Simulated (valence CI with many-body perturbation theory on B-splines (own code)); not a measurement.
Results of a calculation; reference values are marked as such.
Pd6+: what the settings do

Method: configuration interaction combined with many-body perturbation theory (CI+MBPT): four valence electrons over a frozen Dirac-Fock core [Kr], a basis of 6 s, 6 p, 5 d, 5 f, 1 g functions for each j, with the one-electron correlation potential Σ1 (screened to all orders), the two-electron term Σ2, the three-electron term Σ3, Breit, model QED; selected single and double excitations, second order for the rest, scaled by the run's own slope (own B-spline code, finite nucleus).

No measured levels were compared; by estimate terms of the open shell hold to 2 to 4 % of their energy, and close levels can change places; different configurations can be misplaced against each other by 1,000 to 8,000 cm⁻¹. Only levels of the ground parity were solved; by the run's estimate the other parity begins above the list, which can be wrong where configurations are misplaced.

The reference run has the lowest level 4d⁴ ⁵D_0 and an ionisation energy of 101.707 eV. Its largest variational space holds 9986 state functions.

Names give the largest LS component (configuration and term), which can be under half, so a name can repeat, a term be missing and a line seem to break the LS rules; names also repeat where a configuration has a term twice.

Changed runs:
A. scale of Σ1 1 → 0
B. scale of Σ1 1 → 0; scale of Σ2 1 → 0; three-electron term on → off
C. core polarisation of operators on → off; shift of the energy in Σ1 (hartree) 0 → 0.556
D. scale of Σ1 1 → 3 (bad on purpose)

Excitation energies of the reference run in cm⁻¹, and shifts in cm⁻¹:

| Level | Reference | A | B | C | D |
| --- | --- | --- | --- | --- | --- |
| 4d⁴ ⁵D_1 | 953 | -69 | -101 | -1.6 | +146 |
| 4d⁴ ⁵D_2 | 2402 | -151 | -231 | -2.9 | +312 |
| 4d⁴ ⁵D_3 | 4090 | -229 | -365 | -3.6 | +466 |
| 4d⁴ ⁵D_4 | 5906 | -298 | -501 | -3.7 | +598 |
| 4d⁴ ³P_0 | 20634 | -89 | -1097 | +35 | +182 |
| 4d⁴ ³H_4 | 21067 | -186 | +2203 | +20 | +372 |
| 4d⁴ ³H_5 | 23205 | -324 | +2172 | +17 | +650 |
| 4d⁴ ³H_6 | 24744 | -389 | +2122 | +16 | +776 |
| 4d⁴ ³P_1 | 24750 | -293 | -1460 | +33 | +584 |
| 4d⁴ ³G_3 | 24820 | -250 | +1044 | +26 | +500 |
| 4d⁴ ³F_2 | 25846 | -301 | +164 | +29 | +590 |
| 4d⁴ ³F_4 | 26596 | -392 | +776 | +23 | +792 |
| Ionisation energy (eV) | 101.707 | -1.669 | -2.879 | +0.235 | +3.392 |

Cost: 5 timed runs behind this needed 52 to 66 s of wall time each (median 59 s), on one thread of Intel Xeon Platinum 8488C (Sapphire Rapids). The hosts were shared, so the times are rough.
